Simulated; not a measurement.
Consider the ligand exchange at the Hf–N bond: `C[NH][Hf]([Cl])([O]C)[N](C)C` + dimethylamine → `C[O][Hf]([Cl])([N](C)C)[N](C)C` + CH₃NH₂.

Computed with an electronic-structure code on PBE0-D4/def2-TZVP structures; ΔE is electronic, products minus reactants. CCSD(T)/CBS adds triple-zeta CCSD(T) − MP2 to the extrapolated MP2 energy (def2 sets, frozen cores). DFT in def2-TZVPP. def2 core potentials past Kr. For Hf outer-core shells are correlated without core-valence functions, which leaves a few kJ/mol of doubt a bond. Each species was taken in one conformer, which may not be the lowest.

`C[NH][Hf]([Cl])([O]C)[N](C)C`:

```xyz
22

C     1.162    1.879    2.260
N     1.233    0.974    1.131
Hf   -0.278    0.639   -0.184
Cl   -0.773    2.701   -1.303
O    -1.824   -0.066    0.700
C    -2.809   -0.411    1.617
N     0.419   -0.750   -1.471
C     1.535   -0.322   -2.285
C    -0.023   -2.086   -1.774
H     1.280    1.366    3.222
H     1.915    2.674    2.205
H     0.187    2.378    2.284
H     2.126    0.502    1.090
H    -3.217   -1.400    1.383
H    -3.630    0.313    1.589
H    -2.406   -0.439    2.636
H     1.831    0.706   -2.039
H     1.290   -0.336   -3.356
H     2.418   -0.959   -2.132
H    -0.871   -2.361   -1.143
H    -0.339   -2.179   -2.824
H     0.775   -2.823   -1.607
```

`CNC`:

Z-matrix (Å, degrees):
```
C
N 1 1.445
H 1 1.094 2 109.4
H 1 1.092 2 110.0 3 117.9
H 1 1.104 2 114.0 3 -120.2
C 2 1.445 1 112.8 3 65.3
H 2 1.011 1 109.8 3 -171.9
H 6 1.104 2 114.0 1 54.9
H 6 1.094 2 109.4 1 -65.3
H 6 1.092 2 110.0 1 176.8
```

`C[O][Hf]([Cl])([N](C)C)[N](C)C`:

```xyz
25

C    -3.032   -1.391   -0.987
O    -1.685   -1.053   -0.978
Hf   -0.020   -0.105   -0.899
Cl    0.783    0.477   -3.084
N    -0.226    1.611    0.164
C    -1.193    2.552   -0.350
C     0.410    2.074    1.369
N     1.322   -1.240    0.094
C     1.205   -2.524    0.734
C     2.664   -0.704    0.137
H    -3.628   -0.658   -0.431
H    -3.180   -2.373   -0.526
H    -3.411   -1.436   -2.014
H    -1.664    2.176   -1.269
H    -2.000    2.749    0.371
H    -0.730    3.516   -0.607
H     1.129    1.337    1.733
H    -0.321    2.251    2.171
H     0.948    3.020    1.206
H     1.863   -3.270    0.267
H     1.476   -2.469    1.798
H     0.179   -2.893    0.668
H     2.719    0.265   -0.377
H     3.006   -0.543    1.169
H     3.386   -1.368   -0.358
```

CH₃NH₂:

```xyz
7

C    -0.420    0.305    0.231
N     0.410   -0.661   -0.469
H     0.125    1.113    0.740
H    -1.024   -0.213    0.980
H    -1.115    0.765   -0.476
H     1.054   -1.107    0.170
H     0.971   -0.203   -1.176
```

```csv
level,ΔE (kJ/mol)
CAM-B3LYP-D4,-1.8
B2PLYP,-1.5
r2SCAN0,-1.1
MP2/def2-TZVPP,-10.2
HF/def2-QZVPP,8.1
MP2/def2-QZVPP,-8.8
SCS-MP2/def2-QZVPP,-5.4
CCSD/CBS(def2),-2.7
```

What does CCSD(T)/CBS give? (Best estimate.)

Computed: -5.4 kJ/mol. The listed levels differ from it by 3.6, 3.9, 4.3, -4.8, 13.5, -3.4, 0.0, 2.7 kJ/mol.

Largest T1 diagnostic among the species: 0.014.

Leaving LDA and LC-ωPBE aside and taking each functional with its dispersion term where it has one, the values, not all of them listed here, spread over 3.5 kJ/mol, from revPBE-D4 to B2PLYP. LDA lies −5.5 kJ/mol from PBE without D4. The D4 term adds −7.2 kJ/mol with B3LYP and −4.5 kJ/mol with PBE0; it sums over pairs of atoms, weighted by their polarisabilities, and B3LYP, whose exchange is more repulsive, gets the larger term. In def2-TZVPP, CCSD(T) changes the Hartree–Fock value by −15.6 kJ/mol (the triples alone add −2.8 kJ/mol) and MP2 changes it by −18.1 kJ/mol.

B3LYP here is the variant with VWN-RPA as its local correlation; programs differ in this.

CCSD(T)/CBS has its own doubt, a few kJ/mol and more with outer-core shells, so smaller differences from it don't rank the levels.

Wall times of runs on species here (7 to 25 atoms): revPBE-D4/def2-TZVPP single point (4 runs), 0.85 to 21 s each on 2 to 4 threads, plus one NVIDIA H100 GPU for 2 of the runs; PBE0-D4/def2-TZVPP single point (4 runs), 1.1 to 18 s each on 2 to 4 threads, plus one NVIDIA H100 GPU for 2 of the runs; CAM-B3LYP-D4/def2-TZVPP single point (4 runs), 1.4 to 23 s each on 2 to 4 threads, plus one NVIDIA H100 GPU for 2 of the runs; MP2/def2-QZVPP single point (4 runs), 4.9 to 23 s each on 2 to 4 threads, plus one NVIDIA H100 GPU for 2 of the runs; CCSD(T)/def2-TZVPP single point (4 runs), 7 s to 3.8 min each on 2 to 4 threads, plus one NVIDIA H100 GPU for 2 of the runs; PBE0-D4/def2-TZVP relaxation (4 runs), 4.4 s to 5.1 min each on 2 to 4 threads, plus one NVIDIA H100 GPU for 2 of the runs. The processor wasn't recorded. Some GPUs were shared, so the times are rough. The program was a development build.
